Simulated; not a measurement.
Values are calculated unless marked as measured or tabulated.
Bk IV, configuration [Rn] 5f6 6d2 (not the ground configuration).

Level of theory: Dirac Kohn-Sham, LDA (Slater exchange, Perdew-Wang correlation), spin-unpolarised, spherical densities, finite nucleus; open shells are shared between the two j in proportion to 2j + 1; Fermi nuclear charge, rms radius 5.82 fm (estimated from 0.836 A^(1/3) + 0.57 fm) (a radial shooting solver on a logarithmic mesh with Libxc functionals).

Energy parts (Ry):
| part | energy |
|---|---|
| total | -64361.8705 |
| kinetic | 81125.4243 |
| electron-nucleus | -168027.2677 |
| Hartree | 23562.4128 |
| exchange-correlation | -1022.4399 |

Orbitals (lengths in bohr, moments of r in powers of bohr):
orbital     occ.  eigenvalue (Ry)      <r>
1s1/2          2        -9675.696  0.01261
2s1/2          2        -1846.956  0.05206
2p1/2          2        -1787.268  0.04178
2p3/2          4        -1420.460  0.05271
3s1/2          2        -476.3162   0.1359
3p1/2          2        -448.4493   0.1271
3p3/2          4        -362.7758   0.1467
3d3/2          4        -318.3485   0.1261
3d5/2          6        -301.4997   0.1318
4s1/2          2        -127.1815   0.2938
4p1/2          2        -114.3046   0.2910
4p3/2          4        -91.35051   0.3290
4d3/2          4        -70.80658   0.3235
4d5/2          6        -66.66468   0.3346
4f5/2          6        -39.58474   0.3189
4f7/2          8        -38.45706   0.3242
5s1/2          2        -31.19793   0.6009
5p1/2          2        -25.95629   0.6203
5p3/2          4        -20.11514   0.6997
5d3/2          4        -12.37703   0.7679
5d5/2          6        -11.49723   0.7948
6s1/2          2         -6.58037    1.289
6p1/2          2         -4.94716    1.415
6p3/2          4         -3.89124    1.633
5f5/2    2.57143         -3.05995    1.082
5f7/2    3.42857         -2.93026    1.107
6d3/2        0.8         -2.01092    2.177
6d5/2        1.2         -1.91779    2.265

The highest occupied level is 6d5/2 at -26.093 eV. The electron density at the nucleus is 9.411e+06 e/bohr^3. Summed over all electrons, <r^2> = 55.05 bohr^2, which gives a Langevin (diamagnetic) susceptibility term of -43.6 x 10^-6 cm^3/mol. The density falls to 0.001 e/bohr^3 at r = 3.78 bohr.

Time and hardware: the run behind this needed 0.37 s of wall time on one thread (processor not recorded).
